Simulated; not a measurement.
`C[O][Zn][O][SiH3]` + H₂ → `C[O][ZnH]` + `O[SiH3]`  (hydrogenolysis of a Zn–O bond)

Calculated with an electronic-structure code (gas phase, PBE0-D4/def2-TZVP geometries, no zero-point term in ΔE). CBS: MP2 limit from def2 TZ/QZ plus the TZ coupled-cluster correction, frozen cores. This one scheme is used for every species. Functionals use def2-TZVPP. B3LYP here is the variant with VWN-RPA as its local correlation; programs differ in this. HSE06 is defined as in plane-wave codes. Scalar relativity is left out up to krypton. Each species was taken in one conformer, which may not be the lowest.

`C[O][Zn][O][SiH3]`:

```xyz
11

C    -0.391    0.512   -2.812
O    -1.060    0.868   -1.632
Zn   -0.488    0.573    0.005
O    -0.054    0.408    1.697
Si    0.521   -0.650    2.786
H    -0.245   -0.572   -2.907
H     0.591    0.994   -2.907
H    -1.000    0.836   -3.663
H     0.272   -0.129    4.156
H     1.989   -0.856    2.618
H    -0.135   -1.984    2.659
```

H₂:

Cartesian coordinates in Å:
```
H -0.204 -0.126 -0.286
H 0.204 0.126 0.286
```

`C[O][ZnH]`:

Cartesian coordinates in Å:
```
C 0.643 -0.223 0.799
O -0.047 0.720 0.036
Zn -1.109 0.503 -1.362
H 1.209 0.295 1.582
H 1.363 -0.805 0.207
H -0.027 -0.936 1.299
H -2.032 0.446 -2.561
```

`O[SiH3]`:

Cartesian coordinates in Å:
```
O -0.317 1.241 0.041
Si -0.030 -0.380 0.104
H 0.216 1.767 -0.555
H -0.246 -1.029 -1.219
H -0.987 -0.924 1.094
H 1.365 -0.675 0.534
```

```
             level  ΔE (kcal/mol)
          B3LYP-D4            5.7
           ωB97M-V            5.0
               PBE            3.6
              PBE0            3.6
             HSE06            3.7
RPA@PBE/def2-TZVPP            7.2
      MP2/def2-SVP           10.9
     CCSD/def2-SVP            9.1
```

**Question.** What does CCSD(T)/CBS give? (An estimate is asked.)

**Answer.** The program gave: +8.5 kcal/mol. The listed levels differ from it by -2.8, -3.5, -4.9, -4.9, -4.8, -1.3, 2.4, 0.6 kcal/mol.

Largest T1 diagnostic among the species: 0.017.

At CCSD(T), def2-SVP lies +0.9 kcal/mol from the extrapolated value and def2-TZVPP −1.1 kcal/mol. Leaving LDA and LC-ωPBE aside and taking each functional with its dispersion term where it has one, the values, not all of them listed here, spread over 2.1 kcal/mol, from B97M-V to B2PLYP. LDA lies −0.8 kcal/mol from PBE without D4. In def2-TZVPP, CCSD(T) changes the Hartree–Fock value by +2.1 kcal/mol (the triples alone add +0.6 kcal/mol) and MP2 by +3.7 kcal/mol.

Wall-clock times of runs on species here (2 to 11 atoms): CCSD(T)/def2-SVP single point (2 runs), 0.1 to 0.4 s each on 2 threads; LC-wPBE/def2-TZVPP single point (2 runs), 1.7 to 2.4 s each on 2 threads, plus one NVIDIA H100 GPU for one of the runs; B97M-V/def2-TZVPP single point (4 runs), 0.15 to 6.5 s each on 2 threads, plus one NVIDIA H100 GPU for one of the runs; PBE0-D4/def2-TZVP vibrational analysis (4 runs), 0.15 to 61 s each on 2 threads, plus one NVIDIA H100 GPU for one of the runs. The processor was AMD EPYC 7R13 (where recorded). Some hosts and some GPUs were shared, and the program was a development build.
